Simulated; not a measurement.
Ionisation ladder of hassium, from Hs3+ to Hs15+. Each ion is in the ground configuration listed by NIST, and IE = E(next ion) - E(this ion). Method: scalar-relativistic Kohn-Sham, r2SCAN, spin-polarised, spherical densities, finite nucleus; open shells are filled with parallel spins first (spin-orbit coupling, left out, can overturn this in heavy ions); meta-GGA in the generalised Kohn-Sham scheme; Fermi nuclear charge, rms radius 5.97 fm (estimated from 0.836 A^(1/3) + 0.57 fm); computed with a radial shooting solver on a logarithmic mesh with Libxc functionals.

| species | configuration | E (hartree) | IE, Delta-SCF (eV) | -e(HOMO) (eV) | HOMO | <r> HOMO (bohr) | IE, NIST (eV) | kind | error (eV) |
|---|---|---|---|---|---|---|---|---|---|
| Hs3+ | [Rn] 5f14 6d4 7s1 | -42528.5979 | 39.203 | 35.072 | 7s up | 2.33 | 37.7 | semi-emp. | +1.503 |
| Hs4+ | [Rn] 5f14 6d4 | -42527.1572 | 51.828 | 45.830 | 6d up | 1.74 | 51.2 | semi-emp. | +0.628 |
| Hs5+ | [Rn] 5f14 6d3 | -42525.2526 | 64.212 | 57.968 | 6d up | 1.68 | 64.0 | semi-emp. | +0.212 |
| Hs6+ | [Rn] 5f14 6d2 | -42522.8928 | 77.026 | 70.596 | 6d up | 1.63 | 78.1 | semi-emp. | -1.074 |
| Hs7+ | [Rn] 5f14 6d1 | -42520.0622 | 90.115 | 83.594 | 6d up | 1.59 | 91.7 | semi-emp. | -1.585 |
| Hs8+ | [Rn] 5f14 | -42516.7505 | 160.68 | 148.85 | 5f | 0.786 | 160 | theory | +0.8 |
| Hs9+ | [Rn] 5f13 | -42510.8455 | 184.82 | 168.97 | 6p down | 1.20 | 174 | theory | +10.9 |
| Hs10+ | [Rn] 5f12 | -42504.0536 | 209.68 | 189.28 | 6p down | 1.18 | 206 | theory | +3.6 |
| Hs11+ | [Rn] 5f11 | -42496.3481 | 235.22 | 210.14 | 6p down | 1.16 | 227 | theory | +8.2 |
| Hs12+ | [Rn] 5f10 | -42487.7037 | 261.41 | 231.52 | 6p down | 1.14 | 258 | theory | +3.4 |
| Hs13+ | [Rn] 5f9 | -42478.0971 | 288.20 | 253.40 | 6p down | 1.12 | 285 | theory | +3.2 |
| Hs14+ | [Rn] 5f8 | -42467.5057 | 315.57 | 275.75 | 6p down | 1.10 | 314 | theory | +1.6 |
| Hs15+ | [Rn] 5f7 | -42455.9087 | 353.41 | 298.56 | 6p down | 1.08 | 351 | theory | +2.4 |

Reference values: NIST Atomic Spectra Database (exp. = measured, semi-emp. = semi-empirical, theory = theoretical value adopted there). The ionisation energy per charge of the ion left behind rises most, in proportion, at Hs8+ ([Rn] 5f14), from 11.264 to 17.854 eV. Against the entries that are not theoretical the mean signed error is +0.5 % and the largest +4.0 %. Open shells are spherical and high-spin; term and fine-structure splittings are not resolved. Spin-orbit splitting is averaged out at the scalar-relativistic level.

Timing: 14 timed runs behind this needed 0.26 to 3.7 s of wall time each (median 0.3 s), on one thread (processor not recorded).
